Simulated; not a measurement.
The numbers below are computed, except where a source is named.
Problem. Coulomb parameter of the 5d shell of the osmium ion Os+ in the model configuration [Xe] 4f14 5d5.5 6s1.5, as a second difference U = [E(n + 0.5) + E(n - 0.5) - 2 E(n)] / (0.5)^2 with all orbitals relaxed. "Bare": the charge of the atom changes with n. "Screened": the 6s shell takes up the change at fixed total charge, which measures U(5d,5d) + U(6s,6s) - 2 U(5d,6s). Code: a radial shooting solver on a logarithmic mesh with Libxc functionals. Model: Dirac Kohn-Sham, PBE, spin-unpolarised, spherical densities, finite nucleus; open shells are shared between the two j in proportion to 2j + 1; Fermi nuclear charge, rms radius 5.4126 fm. Estimate both.

Solution. U(bare) = 10.539 eV, U(screened by 6s) = 1.014 eV.

Run times: 5 timed runs behind this took 0.16 s of wall time each, on one thread (processor not recorded).
